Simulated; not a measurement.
Values are calculated unless marked as measured or tabulated.
Species: As2+. Configuration: [Ar] 3d10 4s1 4p1 4f1 (not the ground configuration).

Level of theory: scalar-relativistic Kohn-Sham, r2SCAN, spin-polarised, spherical densities, finite nucleus; open shells are filled with parallel spins first; meta-GGA in the generalised Kohn-Sham scheme; Fermi nuclear charge, rms radius 4.0968 fm (a radial shooting solver on a logarithmic mesh with Libxc functionals).

Energy parts (hartree):
| part | energy |
|---|---|
| total | -2259.07813 |
| kinetic | 2302.71032 |
| electron-nucleus | -5411.95136 |
| Hartree | 933.31229 |
| exchange-correlation | -83.14939 |

Orbitals (lengths in bohr, moments of r in powers of bohr):
\begin{tabular}{lrrrr}
orbital & occ. & eigenvalue (hartree) & <r> & <r^4> \\ \hline
1s up & 1 & -433.0178 & 0.04550 & 0.00002004 \\
1s down & 1 & -433.0106 & 0.04550 & 0.00002004 \\
2s up & 1 & -56.23446 & 0.2025 & 0.004061 \\
2s down & 1 & -56.23342 & 0.2025 & 0.004061 \\
2p up & 3 & -49.37596 & 0.1772 & 0.002976 \\
2p down & 3 & -49.37182 & 0.1772 & 0.002976 \\
3s up & 1 & -8.31945 & 0.5970 & 0.2701 \\
3s down & 1 & -8.31174 & 0.5969 & 0.2685 \\
3p up & 3 & -6.16985 & 0.6162 & 0.3415 \\
3p down & 3 & -6.16048 & 0.6154 & 0.3359 \\
3d up & 5 & -2.64899 & 0.6732 & 0.7425 \\
3d down & 5 & -2.63139 & 0.6651 & 0.6737 \\
4s up & 1 & -1.53960 & 1.744 & 17.73 \\
4s down & 0 & -1.35026 & 1.734 & 17.83 \\
4p up & 1 & -1.09419 & 1.999 & 31.95 \\
4p down & 0 & -0.91834 & 2.031 & 34.77 \\
4f up & 1 & -0.22947 & 5.644 & 1925 \\
\end{tabular}

The highest occupied level is 4f up at -6.244 eV. The configuration is held as typed, so some empty levels lie below it. The density falls to 0.001 e/bohr^3 at r = 4.08 bohr. Spin moment in Bohr magnetons: 3. The spin density at the nucleus is 29.51 e/bohr^3 (1s 0.15, 2s 0.33, 3s 0.30, 4s 28.73). The electron density at the nucleus is 3.596e+04 e/bohr^3 (large components only). Summed over all electrons, <r^2> = 53.17 bohr^2, which gives a Langevin (diamagnetic) susceptibility term of -42.1 x 10^-6 cm^3/mol.

Run on one thread of a shared host, so times are rough (Arm Neoverse V2): 0.16 s of CPU time, 0.16 s wall, 13 iterations on 2198 mesh points.
